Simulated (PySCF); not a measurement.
An unknown is described by computed data only.

Formula: C7H6.

* Triplet: lowest triplet excitation (Tamm–Dancoff): 4.45 eV [TDA PBE0/def2-SVPD]
* Rotational structure: rotational constants A, B, C: 2.866, 2.596, 1.453 GHz [GFN2-xTB]
* Polarisability: 78.7 au [PBE0/def2-SVPD]
* UV, strongest line: among the 6 lowest singlet transitions: S6 at 6.86 eV (181 nm, f = 0.091) [TDDFT PBE0/def2-SVPD]
* 1H NMR: chemical shifts (computed TMS as zero) by class: 6.07 (1 H), 5.38 (1 H), 5.36 (1 H), 3.82 (1 H), 1.74 (2 H) ppm [GIAO PBE0/pcSseg-1]
* 13C NMR: chemical shifts (computed TMS as zero) by class: 144.9 (1 C), 123.3 (1 C), 85.2 (2 C), 78.3 (2 C), 30.6 (1 C) ppm [GIAO PBE0/pcSseg-1]

The electronic properties come from PySCF, for the isolated species, density fitting. Levels stand in brackets. NMR shifts are as computed; neighbouring signals can stand in another order in a measured spectrum. The structure is a single GFN2-xTB conformer in the gas phase; no vibrational or solvent corrections. NMR values are class means; diastereotopic atoms form classes of their own.

Question: Propose a structure and show how it fits.

Answer: Numbering: `[CH:1]#[C:2][CH:3]([C:4]#[CH:5])[CH:6]=[CH2:7]`. Its formula, C7H6, gives 5 degrees of unsaturation: 0 rings and 5 π bonds in the structure found. 7 carbons fall into 5 classes; from least to most shielded: alkene CH carbon [C6] (144.9 ppm), terminal =CH2 carbon [C7] (123.3 ppm), alkyne carbon [C2/C4] (85.2 ppm, 2 C), terminal alkyne carbon [C1/C5] (78.3 ppm, 2 C), allylic carbon [C3] (30.6 ppm). Hydrogen classes from least to most shielded: 1 H on an alkene CH carbon, C6 (6.07 ppm), 1 H on a terminal =CH2 carbon, C7 (5.38 ppm), 1 H on a terminal =CH2 carbon, C7 (5.36 ppm), 1 H on an allylic carbon, C3 (3.82 ppm), 2 H on 2 terminal alkyne carbons, C1/C5 (1.74 ppm). The optimised geometry has point group Cs and is an asymmetric top. Structure: `C#CC(C#C)C=C`. Computed isomers that give other values at the same levels: `c1ccc2c(c1)C2` (13C chemical shifts (computed TMS as zero) by class: 134.3 (2 C), 133.4 (2 C), 118.6 (2 C), 21.9 (1 C) ppm); `C#CC=C=C=CC` (13C chemical shifts (computed TMS as zero) by class: 188.9 (1 C), 170.0 (1 C), 121.3 (1 C), 92.4 (1 C), 92.3 (1 C), 85.5 (1 C), 24.2 (1 C) ppm); `C#CC1=CC=CC1` (rotational constant A: 8.459 GHz; this holds for the one conformer computed). The assignments are read from this structure; whether some other isomer fits the data as well wasn't checked.

The values belong to the conformer `[CH:1]#[C:2][CH:3]([C:4]#[CH:5])[CH:6]=[CH2:7]`: C2–C3–C6–C7 -120°.

Timing: 5 timed runs behind this (inputs of 13 atoms) took 11 to 27 s of wall time each (median 17 s), on one thread of AMD EPYC 9R14 (where recorded). Of these: PBE0/pcSseg-1 NMR shielding (3 runs), 11 to 18 s each; TDDFT PBE0/def2-SVPD, 17 s. This isn't a like-for-like benchmark. Some hosts were shared with other jobs.
